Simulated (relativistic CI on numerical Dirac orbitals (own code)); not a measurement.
**Inner-shell lines of Es⁸⁷⁺**

Method of calculation: Dirac-Coulomb-Breit CI, separate exchange-only KLI orbitals for each configuration, model QED (radiative potential, 1s self-energy scaled to tabulated hydrogen-like ionisation energies), valence Slater integrals scaled by 0.9 (own radial code, finite nucleus).

Configuration list (outside the closed core 1s2 2s2): 2p6.3s2, 2p5.3s2.3d, 2p5.3s2.4s, 2p5.3s2.4d, 2p5.3s.3p.3d, 2p6.3s.3p, 2p5.3s.3p.4s. Levels of other configurations are missing.

The table holds the strongest lines. The upper levels have an inner-shell vacancy. Auger decay, open to those above the ionisation limit, is not computed, and radiative decays to configurations outside the model are missing too. Absolute energies can be off by a few tenths of a per cent, and at this charge the scaling can make term splittings too narrow, so close lines can change order. LS names give the leading component, which can be well under half, for lower levels too. Brackets number the levels in order of energy.

| E (eV) | Upper | Lower | A (s⁻¹) | gA (s⁻¹) |
| --- | --- | --- | --- | --- |
| 16727.4 | 2p5.3s.3p.3d 3D_2 [61] | 2p6.3s.3p 1P°_1 [5] | 5.84e+14 | 2.92e+15 |
| 17072.6 | 2p5.3s.3p.3d 1D_2 [78] | 2p6.3s.3p 3P°_2 [4] | 6.20e+14 | 3.10e+15 |
| 17081.5 | 2p5.3s.3p.3d 3D_3 [81] | 2p6.3s.3p 3P°_2 [4] | 1.77e+15 | 1.24e+16 |
| 17088.2 | 2p5.3s.3p.3d 3P_1 [39] | 2p6.3s.3p 3P°_0 [2] | 8.38e+15 | 2.51e+16 |
| 17088.5 | 2p5.3s.3p.3d 3D_2 [41] | 2p6.3s.3p 3P°_1 [3] | 9.21e+15 | 4.61e+16 |
| 17089.9 | 2p5.3s.3p.3d 3P_1 [82] | 2p6.3s.3p 3P°_2 [4] | 1.56e+15 | 4.67e+15 |
| 17090.6 | 2p5.3s.3p.3d 3D_3 [83] | 2p6.3s.3p 3P°_2 [4] | 5.62e+15 | 3.93e+16 |
| 17091.4 | 2p5.3s.3p.3d 3P_0 [42] | 2p6.3s.3p 3P°_1 [3] | 9.13e+15 | 9.13e+15 |
| 17092.6 | 2p5.3s.3p.3d 3D_1 [43] | 2p6.3s.3p 3P°_1 [3] | 8.56e+15 | 2.57e+16 |
| 17096.8 | 2p5.3s.3p.3d 3D_2 [84] | 2p6.3s.3p 3P°_2 [4] | 6.95e+14 | 3.48e+15 |
| 17098.1 | 2p5.3s.3p.3d 1D_2 [93] | 2p6.3s.3p 1P°_1 [5] | 6.44e+15 | 3.22e+16 |
| 17099.1 | 2p5.3s2.3d 1P°_1 [27] | 2p6.3s2 1S_0 [1] | 9.18e+15 | 2.75e+16 |
| 17105.7 | 2p5.3s.3p.3d 1P_1 [94] | 2p6.3s.3p 1P°_1 [5] | 9.05e+15 | 2.72e+16 |
| 17107.1 | 2p5.3s.3p.3d 1S_0 [95] | 2p6.3s.3p 1P°_1 [5] | 9.27e+15 | 9.27e+15 |
| 17109.7 | 2p5.3s.3p.3d 3P_2 [88] | 2p6.3s.3p 3P°_2 [4] | 7.48e+15 | 3.74e+16 |
| 17111.9 | 2p5.3s.3p.3d 3P_1 [89] | 2p6.3s.3p 3P°_2 [4] | 5.33e+15 | 1.60e+16 |
| 17121.5 | 2p5.3s.3p.3d 3D_3 [90] | 2p6.3s.3p 3P°_2 [4] | 7.40e+14 | 5.18e+15 |
| 17126.1 | 2p5.3s.3p.3d 1P_1 [92] | 2p6.3s.3p 3P°_2 [4] | 2.17e+15 | 6.52e+15 |
| 17130.7 | 2p5.3s.3p.3d 1D_2 [97] | 2p6.3s.3p 1P°_1 [5] | 1.63e+15 | 8.15e+15 |
| 17162.8 | 2p5.3s.3p.3d 3D_3 [96] | 2p6.3s.3p 3P°_2 [4] | 4.90e+14 | 3.43e+15 |
| 22333.4 | 2p5.3s.3p.3d 3D_1 [120] | 2p6.3s.3p 3P°_1 [3] | 9.98e+14 | 2.99e+15 |
| 22352.7 | 2p5.3s.3p.3d 3D_2 [121] | 2p6.3s.3p 3P°_1 [3] | 4.62e+15 | 2.31e+16 |
| 22356.1 | 2p5.3s.3p.3d 3D_1 [120] | 2p6.3s.3p 3P°_0 [2] | 4.36e+15 | 1.31e+16 |
| 22375.2 | 2p5.3s.3p.3d 3P_0 [122] | 2p6.3s.3p 3P°_1 [3] | 6.27e+15 | 6.27e+15 |
| 22376.0 | 2p5.3s.3p.3d 3P_1 [123] | 2p6.3s.3p 3P°_1 [3] | 4.53e+15 | 1.36e+16 |
| 22378.4 | 2p5.3s.3p.3d 3P_2 [155] | 2p6.3s.3p 3P°_2 [4] | 6.04e+15 | 3.02e+16 |
| 22382.6 | 2p5.3s.3p.3d 5P_1 [156] | 2p6.3s.3p 3P°_2 [4] | 6.09e+15 | 1.83e+16 |
| 22384.7 | 2p5.3s.3p.3d 3D_1 [161] | 2p6.3s.3p 1P°_1 [5] | 5.76e+15 | 1.73e+16 |
| 22386.8 | 2p5.3s.3p.3d 3F_2 [162] | 2p6.3s.3p 1P°_1 [5] | 6.12e+15 | 3.06e+16 |
| 22391.0 | 2p5.3s.3p.3d 3D_3 [157] | 2p6.3s.3p 3P°_2 [4] | 6.04e+15 | 4.23e+16 |
| 22393.7 | 2p5.3s.3p.3d 3P_0 [163] | 2p6.3s.3p 1P°_1 [5] | 6.30e+15 | 6.30e+15 |
| 22398.7 | 2p5.3s.3p.3d 3P_1 [123] | 2p6.3s.3p 3P°_0 [2] | 1.48e+15 | 4.45e+15 |
| 22408.3 | 2p5.3s2.4d 1P°_1 [117] | 2p6.3s2 1S_0 [1] | 8.68e+15 | 2.60e+16 |
| 22415.9 | 2p5.3s.3p.3d 3D_2 [125] | 2p6.3s.3p 3P°_1 [3] | 1.56e+15 | 7.81e+15 |
| 27885.4 | 2p5.3s2.4d 3D°_1 [189] | 2p6.3s2 1S_0 [1] | 2.40e+15 | 7.21e+15 |

Cost: the calculation behind this took 0.34 s (wall time) on one thread (processor not recorded).
